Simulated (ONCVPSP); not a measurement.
Cutoff test, Sm, ONCV

```json
{
 "Element": "samarium",
 "Generator": "ONCVPSP 4.0.1",
 "Type": "optimised norm-conserving Vanderbilt (ONCV)",
 "Functional": "PBE",
 "Relativity": "scalar-relativistic",
 "Frozen core": "[Kr] 4d10 4f6",
 "Valence charge": "10",
 "Reference configuration": "5s2 5p6 6s2",
 "Partial waves": "5s+6s: rc 2.30 bohr, ncon 4, nbas 7, qcut 5.6 1/bohr, 2 projectors; 5p: rc 1.80 bohr, ncon 3, nbas 7, qcut 5.4 1/bohr, 3 projectors, debl 0.6 Ha; d scattering state at 0.21 Ha: rc 1.95 bohr, ncon 4, nbas 8, qcut 5.7 1/bohr, 2 projectors, debl 0.8 Ha",
 "Local potential": "polynomial inside 1.45 bohr (lpopt 5, dvloc0 1 Ha)",
 "Core correction": "Teter function, fcfact 5.5, rcfact 1.2"
}
```

In the p channel the program set the typed energies aside and used -0.854, 0.250, 0.850 Ha. In the d channel the program set the typed energies aside and used 0.050, 0.850 Ha.

Task: For each optimised wave give the share of its norm inside rc, the residual kinetic energy above qcut (Ha) and the cutoffs (Ha) for errors of 10, 1, 0.1 and 0.01 mHa per electron.

Result:

| wave | norm inside rc | residual KE | 10 mHa | 1 mHa | 0.1 mHa | 0.01 mHa |
| --- | --- | --- | --- | --- | --- | --- |
| 5s | 0.954 | 8.5e-07 | 7.4 | 10.3 | 12.4 | 13.9 |
| 6s | 0.058 | 1.5e-06 | 4.4 | 9.2 | 12.0 | 14.0 |
| 5p | 0.645 | 2.0e-04 | 5.2 | 11.9 | 22.4 | 68.0 |
| p projector 2 | 0.100 | 1.2e-04 | 4.3 | 11.0 | 14.9 | 34.5 |
| p projector 3 | 0.067 | 1.7e-04 | 4.6 | 11.6 | 15.7 | 35.8 |
| d projector 1 | 0.396 | 8.7e-06 | 5.7 | 7.7 | 9.6 | 16.4 |
| d projector 2 | 0.206 | 1.9e-05 | 6.1 | 8.2 | 9.8 | 45.9 |

The occupied waves need 12 Ha and 22 Ha for 1 and 0.1 mHa. Note: no bound ghost flagged; GHOST(+) flagged for s at 80.1 eV. Tests left out (the all-electron energies of this program are off by 10 to 40 meV for near-neutral 4f atoms).

The ONCVPSP run behind this took 5.1 s of wall time on one thread (processor not recorded).
